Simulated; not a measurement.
The gradient vanishes at this geometry of SiCl2(OH)2.

```xyz
7

Si    -0.1390     0.0000    -0.2800
O     -0.1618     0.0000     1.3477
H     -1.0038     0.0000     1.8106
O      1.4113     0.0000    -0.7497
H      2.0855     0.0000    -0.0640
Cl    -1.0961     1.6441    -1.0322
Cl    -1.0961    -1.6441    -1.0322
```
Charge 0, spin multiplicity 1.

Problem. Is this stationary point a minimum or a saddle point for B3LYP (VWN5)-D3(BJ)/def2-TZVP, restricted? Give the evidence from the Hessian.

Solution. First-order saddle, 151i cm⁻¹. Modes (cm⁻¹): 151i, 180, 188, 252, 273, 302, 305, 490, 598, 792, 818, 926 (the lowest ones). The lowest imaginary mode moves mainly H5, H3. Stepping along it and relaxing lowers the energy by 0.30 kcal/mol: the bonds are kept, in a shape that is tetrahedral (that point against this one: another conformation, Cl–Si–O–H torsions 46/68/73/174° against 60/121°), and the point group is then C1 (minimum). The finite-difference Hessian keeps the D3 coordination weights fixed.
